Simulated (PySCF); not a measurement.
The aim was a calculation of C$_{2}$H$_{3}$O$_{2}$ (SMILES [CH2]C(=O)O), doublet (typed; the unrestricted solution is spin-contaminated), at a GFN2-xTB geometry with CCSD/3-21G in PySCF, on a reference whose alpha and beta orbitals are free to differ.

The PySCF input:
```python
from pyscf import gto, scf, cc

mol = gto.M(
    atom='''
C 
C  1 1.425129
O  2 1.219212 1 125.312244
O  2 1.352083 3 121.587591 1 180.000000
H  1 1.073574 2 119.992190 3 180.000000
H  1 1.073347 5 120.752173 2 -180.000000
H  4 0.968870 2 109.641991 3 -0.000000
''',
    basis='3-21g',
    charge=0,
    spin=1,
    verbose=4,
)

mf = scf.RHF(mol)
mf.kernel()

mycc = cc.CCSD(mf)
mycc.kernel()
print('E(CCSD) = %.10f' % mycc.e_tot)
```

What the program printed (banner, timings and long lists left out):

```
PySCF version 2.14.0

[INPUT] verbose = 4
[INPUT] num. atoms = 7
[INPUT] num. electrons = 31
[INPUT] charge = 0
[INPUT] spin (= nelec alpha-beta = 2S) = 1
[INPUT] symmetry False subgroup None
[INPUT] Mole.unit = angstrom
[INPUT] Symbol           X                Y                Z      unit          X                Y                Z       unit  Magmom
[...]
nuclear repulsion = 113.961208826214
number of shells = 26
number of NR pGTOs = 69
number of NR cGTOs = 42
basis = 3-21g
ecp = {}

******** <class 'pyscf.scf.rohf.ROHF'> ********
method = ROHF
initial guess = minao
damping factor = 0
level_shift factor = 0
DIIS = <class 'pyscf.scf.diis.CDIIS'>
diis_start_cycle = 1
diis_space = 8
diis_damp = 0
SCF conv_tol = 1e-09
SCF conv_tol_grad = None
SCF max_cycles = 50
direct_scf = True
direct_scf_tol = 1e-13
num. doubly occ = 15  num. singly occ = 1
Set gradient conv threshold to 3.16228e-05
init E= -226.495783410897
cycle= 1 E= -225.746650362363  delta_E= 0.749  |g|= 0.787  |ddm|= 1.87
cycle= 2 E= -225.811447142387  delta_E= -0.0648  |g|= 0.663  |ddm|= 0.897
cycle= 3 E= -225.89946086698  delta_E= -0.088  |g|= 0.0895  |ddm|= 0.47
cycle= 4 E= -225.90272071673  delta_E= -0.00326  |g|= 0.0404  |ddm|= 0.0901
cycle= 5 E= -225.903433274573  delta_E= -0.000713  |g|= 0.0108  |ddm|= 0.0457
cycle= 6 E= -225.903518342888  delta_E= -8.51e-05  |g|= 0.00432  |ddm|= 0.021
cycle= 7 E= -225.903527638264  delta_E= -9.3e-06  |g|= 0.0017  |ddm|= 0.00662
cycle= 8 E= -225.903529345456  delta_E= -1.71e-06  |g|= 0.000636  |ddm|= 0.00278
cycle= 9 E= -225.903529615399  delta_E= -2.7e-07  |g|= 0.00017  |ddm|= 0.00106
cycle= 10 E= -225.903529638553  delta_E= -2.32e-08  |g|= 3.69e-05  |ddm|= 0.000363
cycle= 11 E= -225.9035296395  delta_E= -9.47e-10  |g|= 7.9e-06  |ddm|= 6.47e-05
Extra cycle  E= -225.90352963952  delta_E= -2.07e-11  |g|= 4.63e-06  |ddm|= 9.74e-06
converged SCF energy = -225.90352963952

WARN: RCCSD method does not support ROHF method. ROHF object is converted to UHF object and UCCSD method is called.

******** <class 'pyscf.cc.uccsd.UCCSD'> ********
CC2 = 0
CCSD nocc = (np.int64(16), np.int64(15)), nmo = (42, 42)
max_cycle = 50
direct = 0
conv_tol = 1e-07
conv_tol_normt = 1e-06
diis_space = 6
diis_start_cycle = 0
diis_start_energy_diff = 1e+09
Init t2, MP2 energy = -0.402586238415274
Init E_corr(UCCSD) = -0.404679168425323
cycle = 1  E_corr(UCCSD) = -0.40333905211844  dE = 0.00134011631  norm(t1,t2) = 0.101381
cycle = 2  E_corr(UCCSD) = -0.418936920208311  dE = -0.0155978681  norm(t1,t2) = 0.0345962
cycle = 3  E_corr(UCCSD) = -0.419972590550043  dE = -0.00103567034  norm(t1,t2) = 0.0213798
cycle = 4  E_corr(UCCSD) = -0.423854099458411  dE = -0.00388150891  norm(t1,t2) = 0.0119144
cycle = 5  E_corr(UCCSD) = -0.423830839188937  dE = 2.32602695e-05  norm(t1,t2) = 0.00507386
cycle = 6  E_corr(UCCSD) = -0.423609569395393  dE = 0.000221269794  norm(t1,t2) = 0.00252032
cycle = 7  E_corr(UCCSD) = -0.423667162146599  dE = -5.75927512e-05  norm(t1,t2) = 0.00153815
cycle = 8  E_corr(UCCSD) = -0.423731177396629  dE = -6.401525e-05  norm(t1,t2) = 0.000572958
cycle = 9  E_corr(UCCSD) = -0.423727017843438  dE = 4.15955319e-06  norm(t1,t2) = 0.000309898
cycle = 10  E_corr(UCCSD) = -0.42372612289726  dE = 8.94946178e-07  norm(t1,t2) = 0.000127309
cycle = 11  E_corr(UCCSD) = -0.423724380983355  dE = 1.7419139e-06  norm(t1,t2) = 4.82017e-05
cycle = 12  E_corr(UCCSD) = -0.42372314447747  dE = 1.23650589e-06  norm(t1,t2) = 2.30983e-05
cycle = 13  E_corr(UCCSD) = -0.423722447089042  dE = 6.97388428e-07  norm(t1,t2) = 1.0481e-05
cycle = 14  E_corr(UCCSD) = -0.423722354950484  dE = 9.21385582e-08  norm(t1,t2) = 5.19246e-06
cycle = 15  E_corr(UCCSD) = -0.423722276877439  dE = 7.80730448e-08  norm(t1,t2) = 3.08232e-06
cycle = 16  E_corr(UCCSD) = -0.423722232852781  dE = 4.40246582e-08  norm(t1,t2) = 1.84048e-06
cycle = 17  E_corr(UCCSD) = -0.423722176994396  dE = 5.58583846e-08  norm(t1,t2) = 1.00911e-06
cycle = 18  E_corr(UCCSD) = -0.423722141127442  dE = 3.58669545e-08  norm(t1,t2) = 5.2216e-07
UCCSD converged
E(UCCSD) = -226.3272517806477  E_corr = -0.4237221411274416
E(CCSD) = -226.3272517806
```

Find the mistake and give the fix.

`scf.RHF` was typed, which for an open shell gives ROHF. The run ends without an error, but with the result of another method (CCSD on a restricted open-shell reference, valid in itself but not the one intended): -226.32725 Eh against -226.32777 Eh for the intended input (0.323 kcal/mol). Signs: the log says `method = ROHF`, and the SCF reference has <S^2> 0.75 (a pure doublet) in place of the spin-contaminated 0.87 of UHF. Mend: use the unrestricted reference.
```diff
-mf = scf.RHF(mol)
+mf = scf.UHF(mol)
 mf.kernel()
```
